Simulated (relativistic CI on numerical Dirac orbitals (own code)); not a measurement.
Line list: Electric-dipole lines, Cn¹⁰⁷⁺

Computed by Dirac-Coulomb-Breit CI, orbitals from a KLI potential per configuration, a model potential for QED, unscaled Slater integrals (own radial code, finite nucleus).

Configurations in the expansion (outside the closed core 1s2): 2s2.2p, 2s.2p2, 2p3, 2s2.3s, 2s2.3p, 2s2.3d, 2p2.3s, 2s.2p.3s, 2p2.3p, 2p2.3d, 2s2.4s, 2s.2p.3p, 2s2.4p, 2s2.4d, 2s.2p.3d, 2s2.4f. Levels of other configurations are missing.

```csv
λ vac (nm),Lower,Upper,A (s⁻¹),log gf,S velocity/length
0.03579,2s2.2p 2P°_1/2 [1],2s2.3d 2D_3/2 [26],9.93e+15,-0.12,0.99
0.03597,2s.2p2 4P_1/2 [2],2s.2p.3d 4D°_1/2 [34],1.27e+16,-0.31,0.99
0.03598,2s.2p2 4P_1/2 [2],2s.2p.3d 2P°_3/2 [33],1.13e+16,-0.06,0.99
0.03910,2s2.2p 2P°_3/2 [3],2s2.4d 2D_5/2 [56],3.01e+15,-0.38,0.99
0.03923,2s.2p2 2D_5/2 [5],2p2.3p 2F°_5/2 [65],2.76e+15,-0.42,0.99
0.03931,2s2.2p 2P°_3/2 [3],2s.2p.3p 2D_5/2 [50],3.77e+15,-0.28,0.99
0.03935,2s.2p2 4P_1/2 [2],2p2.3p 2P°_1/2 [24],6.04e+15,-0.55,1.00
0.03940,2s2.2p 2P°_1/2 [1],2s.2p.3p 4D_3/2 [21],4.01e+15,-0.43,0.99
0.03942,2s.2p2 2D_3/2 [6],2p2.3p 2F°_5/2 [65],2.84e+15,-0.40,0.99
0.05192,2s2.2p 2P°_3/2 [3],2s2.3d 2D_5/2 [35],8.78e+15,0.33,1.00
0.05199,2s.2p2 4P_3/2 [4],2s.2p.3d 4P°_5/2 [39],7.81e+15,0.28,1.00
0.05199,2s.2p2 2D_5/2 [5],2s.2p.3d 2F°_7/2 [40],8.74e+15,0.45,1.00
0.05228,2p3 2P°_3/2 [8],2p2.3d 2D_5/2 [43],8.69e+15,0.33,1.00
0.05229,2s.2p2 2P_1/2 [7],2s.2p.3d 2P°_3/2 [42],6.55e+15,0.03,1.00
0.05229,2s.2p2 2D_3/2 [6],2s.2p.3d 2F°_5/2 [41],6.89e+15,0.23,1.00
0.05356,2s.2p2 2D_5/2 [5],2s.2p.3d 2F°_5/2 [32],1.27e+15,-0.48,1.00
0.06338,2s2.2p 2P°_3/2 [3],2s2.3s 2S_1/2 [15],2.30e+15,-0.56,1.00
0.06345,2s.2p2 2D_5/2 [5],2s.2p.3s 4P°_3/2 [18],1.75e+15,-0.37,1.00
0.10283,2s.2p2 4P_3/2 [4],2p3 4S°_3/2 [12],9.23e+14,-0.23,1.01
0.10303,2s.2p2 2D_5/2 [5],2p3 2D°_5/2 [13],8.90e+14,-0.07,1.01
0.10307,2s2.2p 2P°_3/2 [3],2s.2p2 2P_3/2 [11],1.89e+15,0.08,1.01
0.10310,2s2.2p 2P°_3/2 [3],2s.2p2 2S_1/2 [10],9.70e+14,-0.51,0.99
0.10312,2s2.3s 2S_1/2 [15],2s.2p.3s 2P°_3/2 [53],1.16e+15,-0.13,1.03
0.10333,2s.2p2 2D_3/2 [6],2p3 2P°_1/2 [14],1.29e+15,-0.38,0.99
0.10334,2s2.3p 2P°_1/2 [16],2s.2p.3p 2D_3/2 [55],1.16e+15,-0.13,1.03
0.10343,2s.2p.3s 4P°_3/2 [18],2p2.3s 2D_5/2 [60],9.23e+14,-0.05,1.03
0.10353,2s2.2p 2P°_1/2 [1],2s.2p2 2P_1/2 [7],1.28e+15,-0.39,1.01
0.10359,2s.2p2 4P_1/2 [2],2p3 2P°_3/2 [8],9.27e+14,-0.22,1.02
0.10359,2s2.2p 2P°_1/2 [1],2s.2p2 2D_3/2 [6],1.24e+15,-0.10,1.02
0.10372,2s.2p.3p 4D_3/2 [21],2p2.3p 2F°_5/2 [65],9.33e+14,-0.04,1.03
0.10386,2s.2p2 2P_3/2 [11],2p3 2P°_3/2 [36],1.89e+15,0.09,1.00
0.10437,2s.2p2 2D_3/2 [6],2p3 2D°_5/2 [13],9.46e+14,-0.03,1.02
0.10452,2s.2p2 2P_1/2 [7],2p3 4S°_3/2 [12],7.66e+14,-0.30,1.02
0.10491,2s2.2p 2P°_3/2 [3],2s.2p2 4P_5/2 [9],2.99e+14,-0.53,1.02
0.14402,2s2.3p 2P°_3/2 [25],2s2.4d 2D_5/2 [56],9.17e+14,0.23,0.99
0.14517,2s2.3d 2D_3/2 [26],2s2.4f 2F°_5/2 [57],1.85e+15,0.54,0.99
0.15536,2s2.3d 2D_5/2 [35],2s2.4f 2F°_7/2 [58],1.83e+15,0.73,0.99
0.35034,2s.2p.3s 4P°_3/2 [18],2s.2p.3p 2D_5/2 [28],1.53e+14,0.23,1.02
0.35035,2s2.3s 2S_1/2 [15],2s2.3p 2P°_3/2 [25],1.54e+14,0.05,1.01
0.35058,2s.2p.3s 4P°_1/2 [17],2s.2p.3p 4P_3/2 [27],1.37e+14,0.00,1.02
0.35338,2p2.3s 4P_1/2 [23],2p2.3p 2P°_3/2 [37],1.47e+14,0.04,1.02
0.35478,2s.2p.3p 4D_3/2 [21],2s.2p.3d 2F°_5/2 [32],1.07e+14,0.08,1.04
0.35541,2s.2p.3p 4D_1/2 [20],2s.2p.3d 4F°_3/2 [31],1.01e+14,-0.12,1.04
0.35724,2s2.3p 2P°_1/2 [16],2s2.3d 2D_3/2 [26],9.98e+13,-0.12,1.02
0.86088,2s2.4s 2S_1/2 [44],2s2.4p 2P°_3/2 [46],3.14e+13,0.15,1.02
```

Terms are leading LS components. Brackets give the number of a level in order of energy, since labels repeat. The list gives strong lines, with weight on those to low levels, among the lowest 66 of 132 levels, so that lines to higher ones, which can be the strongest, are missing. Levels whose partners in the same complex of configurations lie outside the list can be far off, and so can their lines. Rates are taken at the computed energies, electric ones in the length gauge. A velocity-to-length ratio far from 1 marks an uncertain rate.

At this charge energies of transitions that change n are usually good to better than 1 %, and those within a shell (Δn = 0) to a few per cent.

LS names give the leading component of a level, which can be under half, so a name can repeat, a term be missing and a line seem to break the LS rules.

Run time: the calculation behind this took 0.75 s of wall time on one thread (processor not recorded).
